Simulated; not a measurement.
C$_{2}$H$_{3}$ClFSi, SMILES `C=C[Si](F)Cl` radical. The species carries charge 0 and has multiplicity 2. All single points use the PBE0-D4/def2-TZVP geometry. It is one conformer, not always the lowest.

```xyz
8

C     0.310   -0.995    0.835
C     0.139   -0.536   -0.403
Si   -0.789    1.009   -0.804
F    -0.016    1.800   -1.959
Cl   -0.915    2.228    0.842
H    -0.039   -0.444    1.703
H     0.815   -1.936    1.031
H     0.495   -1.126   -1.245
```

(1) What is the dipole moment at r2SCAN/def2-TZVPP? (Estimate.)

(2) And with PBE, B3LYP, ωB97M-V? (Estimate.)

(3) Give the Mulliken charges with r2SCAN, B3LYP, PBE in def2-TZVPP. (Estimate.)

Results:

(1) The program gave: 2.11 D, with components (0.18, -2.04, 0.49) D in this frame, pointing from negative to positive charge.

(2) Computed: PBE 2.03 D, B3LYP 2.16 D, ωB97M-V 2.16 D.

(3) The calculation gave: 
```csv
atom,r2SCAN,B3LYP,PBE
C1,-0.11,-0.17,-0.15
C2,-0.22,-0.20,-0.17
Si3,0.60,0.57,0.48
F4,-0.30,-0.30,-0.25
Cl5,-0.23,-0.23,-0.20
H6,0.09,0.11,0.09
H7,0.09,0.12,0.11
H8,0.08,0.10,0.09
```

B3LYP here is the variant with VWN-RPA as its local correlation; programs differ in this.

Wall times of runs on this molecule (8 atoms): PBE0-D4/def2-TZVPP single point, 4.4 s; B97M-V/def2-TZVPP single point, 11 s; wB97M-V/def2-TZVPP single point, 11 s; PBE0-D4/def2-TZVP relaxation, 40 s; PBE0-D4/def2-TZVP vibrational analysis, 80 s. They ran on 4 threads of Intel Xeon Platinum 8488C. The hosts were shared, and the program was a development build.
